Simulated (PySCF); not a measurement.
Isomers C2H10O2Si2:

A. `CO[SiH2]O[SiH2]C`
B. SMILES C[SiH2]OCO[SiH3]
C. `COC[SiH2]O[SiH3]`

Spectrum 1. 1H NMR (300 MHz, computed): δ 5.27 (s, 2H), 5.06 (q, 2H), 4.87 (s, 3H), 0.43 (t, 3H). 13C{1H} NMR (computed): δ 89.9 (CH2), 0.5 (CH3).

Spectrum 2. 1H NMR (300 MHz, computed): δ 5.06 (t, 2H), 5.05 (s, 3H), 3.58 (s, 3H), 3.20 (t, 2H). 13C{1H} NMR (computed): δ 67.7 (CH2), 65.5 (CH3).

Spectrum 3. 1H NMR (300 MHz, computed): δ 5.20 (q, 2H), 4.91 (s, 2H), 3.87 (s, 3H), 0.32 (t, 3H). 13C{1H} NMR (computed): δ 50.4 (CH3), 0.3 (CH3).

PySCF 2.14 calculation with PBE0/pcSseg-1 with gauge-including orbitals and structure optimised with GFN2-xTB; rapidly exchanging positions averaged, a single conformation, gas phase, relativity neglected.

Scale: 1H (σ = 31.72 ppm) and 13C (σ = 186.93 ppm) vs TMS (reference shieldings calculated alike). Where no couplings were computed, multiplicities follow the n + 1 count of equivalent neighbours, and m marks all less simple cases (inequivalent or close neighbours, rings, F or P nearby). Shifts are as computed. Against solution values, carbons near 30 ppm lie about +3 ppm off and those near 130 ppm about +5 ppm. Of 1211 compounds with measured shifts, 218 miss one by over three times the rms of a fit or turn the order of signals round; such compounds aren't used in these exercises.

Which spectrum belongs to which compound?

Results:

1–B, 2–C, 3–A.

- Spectrum 1 (B): 2 13C signals; δC 89.9 is an sp3 carbon bearing two oxygens; δC 0.5 is a methyl carbon bonded to Si.
- Spectrum 2 (C): 2 13C signals; δC 67.7 is an sp3 CH2 bonded to O and Si; δC 65.5 is a methyl carbon bonded to O.
- Spectrum 3 (A): 2 13C signals; δC 50.4 is a methyl carbon bonded to O; δC 0.3 is a methyl carbon bonded to Si.

Timing: 3 timed runs behind this (PBE0/pcSseg-1 NMR shielding; inputs of 16 atoms) took 23 to 34 s of wall time each, on one thread of various Arm Neoverse and Intel Xeon processors. The hosts were shared, so the times are rough.
